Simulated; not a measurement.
The cluster Ge₂C₂⁺ (the lowest doublet isomer of a short search), 4 atoms. Hardware: 4 threads of Arm Neoverse V1 on a shared host.

Correlated methods freeze 20 core orbitals; core or outer-core shells of Ge are correlated, in sets that lack core-valence functions.

(1) How many basis functions does each of these runs have, and roughly what does it cost? PBE0-D4/def2-TZVP, charge 0 singlet at the geometry of the charge 1 doublet, energy, from earlier orbitals; CCSD(T)/def2-SVP, charge 1 doublet, energy, from earlier orbitals; PBE0-D4/def2-SVP, charge 0 singlet at the geometry of the charge 1 doublet, energy with a search over starts; HF/STO-3G, charge 1 doublet, energy; PBE0-D4/def2-TZVP, charge 1 doublet, energy and forces, from earlier orbitals; r2SCAN-D4/def2-TZVP, charge 1 doublet, energy, from earlier orbitals; PBE-D4/def2-TZVP, charge 0 triplet at the geometry of the charge 1 doublet, energy, from earlier orbitals; PBE0-D4/def2-SVP, charge 1 quartet, energy with a search over starts; PBE0-D4/def2-SVP, charge 1 doublet, energy with a search over starts; MP2/def2-TZVP, charge 1 doublet, energy, from earlier orbitals; PBE-D4/def2-SVP, charge 1 doublet, energy, from earlier orbitals; B3LYP-D4/def2-TZVP, charge 1 quartet, energy, from earlier orbitals.

## Answers

(1) Other jobs shared the machine, so times can vary by a factor of up to 3. A dash marks memory too small to be measured apart from the calling script's.

| run | functions | fitting or Cholesky vectors | wall time | peak host memory (GiB) |
| --- | --- | --- | --- | --- |
| HF/STO-3G, charge 1 doublet, energy | 46 | 488 | 1.2 s | – |
| PBE-D4/def2-TZVP, charge 0 triplet at the geometry of the charge 1 doublet, energy, from earlier orbitals | 158 | 1076 | 2.4 s | – |
| PBE-D4/def2-SVP, charge 1 doublet, energy, from earlier orbitals | 92 | 1018 | 3.2 s | – |
| PBE0-D4/def2-SVP, charge 1 quartet, energy with a search over starts | 92 | 922 | 3.4 s | – |
| B3LYP-D4/def2-TZVP, charge 1 quartet, energy, from earlier orbitals | 158 | 1138 | 6 s | – |
| PBE0-D4/def2-TZVP, charge 0 singlet at the geometry of the charge 1 doublet, energy, from earlier orbitals | 158 | 1162 | 9 s | – |
| PBE0-D4/def2-SVP, charge 0 singlet at the geometry of the charge 1 doublet, energy with a search over starts | 92 | 924 | 11 s | – |
| CCSD(T)/def2-SVP, charge 1 doublet, energy, from earlier orbitals | 92 | 924 | 21 s | 0.57 |
| r2SCAN-D4/def2-TZVP, charge 1 doublet, energy, from earlier orbitals | 158 | 1076 | 23 s | – |
| MP2/def2-TZVP, charge 1 doublet, energy, from earlier orbitals | 158 | 1048 | 26 s | 0.56 |
| PBE0-D4/def2-SVP, charge 1 doublet, energy with a search over starts | 92 | 924 | 50 s | – |
| PBE0-D4/def2-TZVP, charge 1 doublet, energy and forces, from earlier orbitals | 158 | 1162 | 59 s | 0.85 |
